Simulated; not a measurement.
Cn I, 112 electrons, occupied as [Rn] 5f14 6d8 7s2 6f2 (a chosen configuration; the ground configuration is not known). All-electron calculation, scalar-relativistic Kohn-Sham, Wu-Cohen GGA, spin-polarised, spherical densities, point nucleus; open shells are filled with parallel spins first (spin-orbit coupling, left out, can overturn this in heavy ions). Program: a radial shooting solver on a logarithmic mesh with Libxc functionals.

Unscreened Slater integrals over Kohn-Sham orbitals (cm^-1). They are taken over the spin-up orbitals.

| integral | value |
|---|---|
| F0(6f,6f) | 19729 |
| F2(6f,6f) | 10579 |
| F4(6f,6f) | 6978.9 |
| F6(6f,6f) | 5138.5 |
| F0(6f,7s) | 25371 |
| G3(6f,7s) | 684.53 |
| F0(6f,6d) | 25440 |
| F2(6f,6d) | 1874.9 |
| F4(6f,6d) | 494.30 |
| G1(6f,6d) | 524.61 |
| G3(6f,6d) | 309.54 |
| G5(6f,6d) | 215.20 |
| F0(6f,6p) | 25476 |
| F2(6f,6p) | 1024.0 |
| G2(6f,6p) | 94.604 |
| G4(6f,6p) | 65.678 |
| F0(7s,7s) | 90795 |
| F0(7s,6d) | 101560 |
| G2(7s,6d) | 35833 |
| F0(7s,6p) | 109020 |
| G1(7s,6p) | 13716 |
| F0(6d,6d) | 122560 |
| F2(6d,6d) | 65656 |
| F4(6d,6d) | 44189 |
| F0(6d,6p) | 139720 |
| F2(6d,6p) | 69276 |
| G1(6d,6p) | 78007 |
| G3(6d,6p) | 49310 |
| F0(6p,6p) | 170160 |
| F2(6p,6p) | 93390 |

Derived for the open shells (J is the average intra-shell exchange parameter used in DFT+U). 6d: Racah B = F2/49 - 5 F4/441 = 838.9 cm^-1, C = 35 F4/441 = 3507 cm^-1, C/B = 4.18, F4/F2 = 0.673, J = (F2 + F4)/14 = 7846 cm^-1. 6f: F4/F2 = 0.660, F6/F2 = 0.486, J = (286 F2 + 195 F4 + 250 F6)/6435 = 881.3 cm^-1.

Cost: the run behind this needed 0.46 s (wall time) on one thread (processor not recorded).
